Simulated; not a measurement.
PBE against PBE0 for disilazane. Each level is taken at its own relaxed geometries (where no basis is named, def2-TZVP; DFT functionals carry a dispersion term only where D3 is named).

The structure compared is the lowest at PBE0 among those that both levels reach and that pass the checks made (modes over 15 cm⁻¹, clear bonding, no singlet with degenerate open orbitals and, where defined, T1 under 0.022 for singlets or 0.03 for open shells and <S²> within 0.1 of the pure value). Its geometry at PBE0:

```xyz
10

Si     1.5078    -0.2523     0.3273
N     -0.0139    -0.4176    -0.4708
Si    -1.5014     0.4034    -0.1655
H      2.6051    -0.0385    -0.6556
H      1.4098     0.9187     1.2331
H      1.8656    -1.4563     1.1284
H     -0.0520    -1.1307    -1.1866
H     -2.5443    -0.4978     0.3997
H     -2.0575     0.9844    -1.4181
H     -1.2193     1.4868     0.8082
```
Charge 0, spin multiplicity 1.

```
quantity                                              PBE  r2SCAN  B3LYP (VWN5)   PBE0
----------------------------------------------------  ---  ------  ------------  -----
mean N–H bond of the singlet (Å)                      ___   1.013         1.013  1.011
mean N–Si bond of the singlet (Å)                     ___   1.728         1.732  1.726
mean Si–H bond of the singlet (Å)                     ___   1.486         1.483  1.487
highest mode of the singlet (cm⁻¹)                    ___    3557          3544   3597
harmonic zero-point energy of the singlet (kcal/mol)  ___   41.36         41.49  41.43
```

Task: Estimate the withheld PBE values from the levels shown.

Result: 
- mean N–H bond of the singlet (Å), PBE: 1.019
- mean N–Si bond of the singlet (Å), PBE: 1.740
- mean Si–H bond of the singlet (Å), PBE: 1.497
- highest mode of the singlet (cm⁻¹), PBE: 3486
- harmonic zero-point energy of the singlet (kcal/mol), PBE: 40.16

PBE − PBE0: mean N–H bond of the singlet (Å) +0.008; mean N–Si bond of the singlet (Å) +0.014; mean Si–H bond of the singlet (Å) +0.009; highest mode of the singlet (cm⁻¹) -111; harmonic zero-point energy of the singlet (kcal/mol) -1.28.

Singlets are unrestricted at PBE, r2SCAN, B3LYP (VWN5), PBE0. Only some starts were tried; other isomers or loose complexes may lie lower. Multiplicity 3 is left out (a mode under 15 cm⁻¹ at PBE0). Multiplicity 5 is left out (unconverged or unlike at the two levels, or too high above the lowest end found). Modes are matched by rank, not by symmetry. 

PBE0 is itself an approximate functional, so these are differences between two approximations. Differences are taken before rounding.
Bonds are judged by distance (1.2 times the sum of covalent radii, 1.32 for bridging hydrogen, 1.5 where pieces are held stiffly; atoms across a flat four-ring of two O, N, S or halogen bridges, and doubly bridged s-block atoms, are not joined).
